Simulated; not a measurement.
Breaking the Se2–H6 bond in H4SeSi (SMILES [SiH3][SeH]) (multiplicity 1 held, fragments rigid). Energies count from the point at 1.472 Å.
Geometry at that point (charge 0, multiplicity 1):
```xyz
6

Si    -1.411    -0.560     0.051
Se     0.706     0.323    -0.028
H     -1.634    -1.318     1.301
H     -2.308     0.614     0.002
H     -1.670    -1.446    -1.105
H      1.355    -0.997     0.033
```

Restricted levels (R-, RO-) in cc, def2 and unpolarised 6-31G sets keep to the state of the molecule at rest. Active spaces are followed from a long bond inwards. Levels need not reach the same state.

Cores are frozen in the correlated methods. Filled d and f shells under p-block atoms count as core.

Codes used: unnamed code (Gaussian orbitals).

R-PBE/def2-TZVPP gives 4.913 eV for the energy at R = 4.711 Å.

### Question
Predict the shift from PBE, with its sign, for: R-r2SCAN/def2-TZVPP, R-wB97X-V/def2-TZVPP, R-MP2/def2-TZVPP, R-CCSD(T)/def2-TZVPP, SC-NEVPT2 on CASSCF(4,3)/def2-TZVPP, FIC-MRCISD+Q on CASSCF(4,3)/def2-TZVPP.

### Answer
R-r2SCAN/def2-TZVPP 0.397; R-wB97X-V/def2-TZVPP 1.943; R-MP2/def2-TZVPP -0.526; R-CCSD(T)/def2-TZVPP -1.738; SC-NEVPT2 on CASSCF(4,3)/def2-TZVPP -1.495; FIC-MRCISD+Q on CASSCF(4,3)/def2-TZVPP -1.352 eV. 2 of 6 lie above PBE; the widest gap is to R-wB97X-V/def2-TZVPP. At this distance R-CCSD(T) falls below both multireference levels: this is a failure of restricted coupled cluster on a broken bond, and its value is not the bond's true energy.

Doubts at one or more of the structures used: a restricted determinant that unrestricted orbitals would lower (R-PBE/def2-TZVPP, R-r2SCAN/def2-TZVPP, R-wB97X-V/def2-TZVPP, R-MP2/def2-TZVPP, R-CCSD(T)/def2-TZVPP); other coupled-cluster roots lie near (R-CCSD(T)/def2-TZVPP); active orbitals that take no part (SC-NEVPT2 on CASSCF(4,3)/def2-TZVPP, FIC-MRCISD+Q on CASSCF(4,3)/def2-TZVPP).

The program is a first-principles code.
